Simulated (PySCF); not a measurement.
F3Zr (SMILES [F][Zr+]([F])[F]), charge +1, singlet, geometry from GFN2-xTB (such geometries of metal compounds can be far from the true shape) (the multiplicity is a formal guess) (core potentials on Zr).

Here is a job for PySCF.
```python
from pyscf import gto, scf, dft, solvent

mol = gto.M(
    atom='''
Zr    0.021033    0.264685    0.080964
F     1.661865   -0.485110   -0.255791
F    -0.788985   -0.782193    1.352122
F    -0.966362    0.090924   -1.456171
''',
    basis='def2-svp',
    ecp={'Zr': 'def2-svp'},
    charge=1,
    spin=0,
    verbose=4,
)

mf = dft.RKS(mol)
mf.xc = 'm062x'
mf = mf.ddCOSMO()
mf.with_solvent.eps = 32.613
mf.kernel()
mf.analyze()
```

### Question
Predict the nuclear repulsion energy from M062X/def2-SVP, ddCOSMO(methanol) run with PySCF.

### Answer
137.0709 Eh

### Question
Predict the HOMO energy from M062X/def2-SVP, ddCOSMO(methanol).

### Answer
-13.84 eV

### Question
Give the total energy at the level M062X/def2-SVP, ddCOSMO(methanol).

### Answer
-346.306133 Ha

### Question
What is the computed HOMO-LUMO gap (M062X/def2-SVP, ddCOSMO(methanol))?

### Answer
13.14 eV
